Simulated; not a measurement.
Reaction (redistribution): `[SiH3][CH2][ZnH]` + `C#CBO` → `C#[C][ZnH]` + `OBC[SiH3]`

Program: an electronic-structure code. Geometries: PBE0-D4/def2-TZVP. ΔE: electronic, gas phase. CCSD(T)/CBS is the MP2 limit (def2-TZVPP, def2-QZVPP) plus CCSD(T) − MP2 in def2-TZVPP, frozen cores. DFT in def2-TZVPP. Scalar relativity is left out up to krypton. Each species was taken in one conformer, which may not be the lowest.

`[SiH3][CH2][ZnH]`:

Cartesian coordinates in Å:
```
Si 0.278 1.096 -0.541
C -0.727 -0.234 0.280
Zn 0.300 -1.829 0.714
H 1.401 1.525 0.341
H -0.515 2.315 -0.875
H 0.878 0.594 -1.810
H -1.555 -0.527 -0.375
H -1.166 0.155 1.205
H 1.106 -3.095 1.061
```

`C#CBO`:

```xyz
7

C    -0.920   -0.406   -1.515
C    -0.281    0.034   -0.590
B     0.529    0.601    0.576
O     0.785   -0.135    1.678
H    -1.483   -0.788   -2.334
H     0.962    1.713    0.548
H     0.409   -1.020    1.637
```

`C#[C][ZnH]`:

Cartesian coordinates in Å:
```
C -0.176 0.114 -1.557
C -0.043 0.028 -0.357
Zn 0.169 -0.110 1.508
H -0.292 0.190 -2.615
H 0.342 -0.223 3.022
```

`OBC[SiH3]`:

Cartesian coordinates in Å:
```
O -1.001 1.696 -0.995
B -0.404 1.218 0.128
C 0.790 0.237 -0.016
Si 0.217 -1.546 0.138
H -1.749 2.267 -0.809
H -0.838 1.537 1.206
H 1.524 0.385 0.784
H 1.289 0.335 -0.985
H 1.377 -2.474 0.063
H -0.470 -1.766 1.440
H -0.733 -1.888 -0.953
```

```
           species  revPBE-D4 energy (Eh)
`[SiH3][CH2][ZnH]`            -2110.43327
           `C#CBO`             -178.10566
      `C#[C][ZnH]`            -1856.62894
       `OBC[SiH3]`             -431.91521
```

Task: Work out ΔE.

Result: ΔE = (-1856.62894) + (-431.91521) − (-2110.43327) − (-178.10566) = -0.00522 Eh = -3.3 kcal/mol. CCSD(T)/CBS gives -4.5 kcal/mol.

Largest T1 diagnostic among the species: 0.016.

At CCSD(T), def2-SVP lies −1.0 kcal/mol from the extrapolated value and def2-TZVPP −1.4 kcal/mol. From BLYP to BHLYP (50 % exact exchange), in def2-TZVPP and without D4, ΔE moves by −2.3 kcal/mol.

Wall-clock times of runs on species here (5 to 11 atoms): revPBE-D4/def2-TZVPP single point (4 runs), 1.1 to 2.9 s each on 2 to 4 threads; PBE0-D4/def2-TZVPP single point (4 runs), 1.4 to 3.9 s each on 2 to 4 threads; MP2/def2-QZVPP single point (2 runs), 11 to 28 s each on 2 threads; CCSD(T)/def2-TZVPP single point (2 runs), 27 s to 3.9 min each on 2 threads. They ran on various Arm Neoverse and Intel Xeon processors. The hosts were shared, and the program was a development build.
